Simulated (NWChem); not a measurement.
```
              SMILES   formula  geometry optimised at
-  -----------------  --------  ---------------------
A            CB[SeH]    CH5BSe    PBE-D3(BJ)/def2-SVP
B  O=C1CC(=O)[SiH2]1  C3H4O2Si    PBE-D3(BJ)/def2-SVP
C   [Cl][GeH2][CH]=O  CH3ClGeO          PBE0/def2-SVP
D   [SiH3]N[SiH](F)F  Si2NH5F2          PBE0/def2-SVP
```

### Question
Rank by dipole moment, lowest first, as NWChem gives it at PBE/3-21G. Flexible species stand in one conformer each, which need not be the lowest.

### Answer
B (0.02 D), A (0.40 D), C (1.14 D), D (2.68 D)
